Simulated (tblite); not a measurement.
Compound: C₃H₁₀BN.
SMILES with atom numbers: `[CH3:1][CH2:2][CH2:3][BH:4][NH2:5]` (hydrogens: H6, H7, H8 on C1; H9, H10 on C2; H11, H12 on C3; H13 on B4; H14, H15 on N5)

Computed with GFN2-xTB (tblite), gas phase: Langevin dynamics at 400 K from the optimised GFN2-xTB geometry, time step 0.5 fs, friction 0.01 fs⁻¹, 2000 steps.

Start geometry:
```
atom  x, y, z in Å
C1     -2.151    0.389    0.031
C2     -0.688    0.371    0.460
C3      0.165   -0.521   -0.445
B4      1.714   -0.617   -0.097
N5      2.260    0.074    0.965
H6     -2.245    0.761   -0.987
H7     -2.741    1.030    0.685
H8     -2.573   -0.614    0.066
H9     -0.622    0.014    1.491
H10    -0.300    1.393    0.432
H11    -0.262   -1.528   -0.438
H12     0.056   -0.171   -1.475
H13     2.425   -1.285   -0.751
H14     1.725    0.669    1.575
H15     3.234    0.041    1.215
```

The statistics below take the 31 frames saved every 25 fs from 250 to 1000 fs; their kinetic temperature (all 3N coordinates) averages 373 K.

Q: How do the bond lengths spread?

A: 
```csv
bond,start (Å),mean (Å),standard deviation (Å),shortest (Å),longest (Å)
C1–C2,1.525,1.527,0.022,1.480,1.560
C2–C3,1.529,1.550,0.030,1.487,1.633
C3–B4,1.590,1.596,0.038,1.518,1.683
B4–N5,1.380,1.382,0.040,1.282,1.445
C1–H6,1.088,1.095,0.036,1.031,1.162
C1–H7,1.089,1.090,0.029,1.026,1.145
C1–H8,1.088,1.096,0.051,0.992,1.211
C2–H9,1.093,1.093,0.021,1.061,1.135
C2–H10,1.093,1.096,0.021,1.043,1.154
C3–H11,1.094,1.104,0.045,1.014,1.199
C3–H12,1.094,1.102,0.038,1.006,1.194
B4–H13,1.175,1.189,0.042,1.096,1.258
N5–H14,1.006,1.015,0.030,0.955,1.073
N5–H15,1.006,1.009,0.027,0.959,1.063
```

Q: Give the same statistics for bond angles, one of each kind.

A: 
```tsv
angle	start (°)	mean (°)	standard deviation (°)	smallest (°)	largest (°)
C2–C1–H6	110.4	108.8	4.4	102.4	119.7
C2–C1–H7	111.0	109.5	5.5	98.9	118.5
H6–C1–H7	108.3	108.5	6.7	97.7	122.7
C1–C2–C3	112.1	112.5	3.7	103.9	120.0
C1–C2–H9	109.0	111.3	5.1	102.1	121.0
C3–C2–H9	109.5	106.3	4.3	98.6	116.0
H9–C2–H10	107.9	107.4	4.4	95.0	117.0
C2–C3–B4	116.7	115.3	4.2	106.6	124.7
C2–C3–H11	108.4	108.1	4.6	100.6	117.1
B4–C3–H11	108.9	109.8	5.1	99.8	124.3
H11–C3–H12	105.1	104.2	5.2	95.2	114.6
C3–B4–N5	121.6	121.7	4.0	113.6	130.9
C3–B4–H13	120.1	120.0	6.2	108.6	132.9
N5–B4–H13	118.3	117.8	5.6	106.7	129.8
```

Q: How far does each atom move about its mean position (frames aligned on the start, all atoms weighted alike), and what rms force does it feel?

A: 
```csv
atom,rms displacement (Å),rms force (eV/Å)
C1,0.10,2.52
C2,0.22,1.86
C3,0.16,2.06
B4,0.26,2.59
N5,0.37,2.65
H6,0.34,1.28
H7,0.33,1.14
H8,0.39,1.63
H9,0.44,0.88
H10,0.47,0.83
H11,0.29,1.45
H12,0.36,1.34
H13,0.89,1.04
H14,0.91,1.23
H15,0.32,1.20
```

The displacements run from 0.10 to 0.91 Å, the largest at H14.

Q: Follow the torsions C1–C2–C3–B4 and C2–C3–B4–N5 through every second one of these frames.

A: 
| t (fs) | C1–C2–C3–B4 (°) | C2–C3–B4–N5 (°) |
| --- | --- | --- |
| 250 | -178 | 2 |
| 300 | -174 | -15 |
| 350 | -164 | -2 |
| 400 | -169 | -15 |
| 450 | 171 | 5 |
| 500 | 178 | 9 |
| 550 | -176 | 16 |
| 600 | -176 | -2 |
| 650 | 180 | -26 |
| 700 | 179 | -46 |
| 750 | 178 | -41 |
| 800 | 177 | -63 |
| 850 | 177 | -75 |
| 900 | -176 | -101 |
| 950 | 177 | -137 |
| 1000 | -175 | -155 |

Largest departure from the start value over all these frames: C1–C2–C3–B4 18° (start 180°), C2–C3–B4–N5 154° (start 0°).

Q: How widely does the potential energy scatter, against a harmonic estimate?

A: Mean 0.68 eV above the start, standard deviation 0.141 eV, range 0.38 to 1.00 eV. For 39 classical harmonic modes at 400 K the canonical values are 39kT/2 = 0.67 eV and kT·√(39/2) = 0.152 eV.

The run is classical and short, so these are rough statistics of one trajectory.

What follows is the cost of the whole dynamics run. Hardware: one thread, AMD EPYC (x86_64), shared host with 64 logical CPUs at a one-minute load of 59. Cost: 24 s of wall time, 0.18 GiB resident at most.
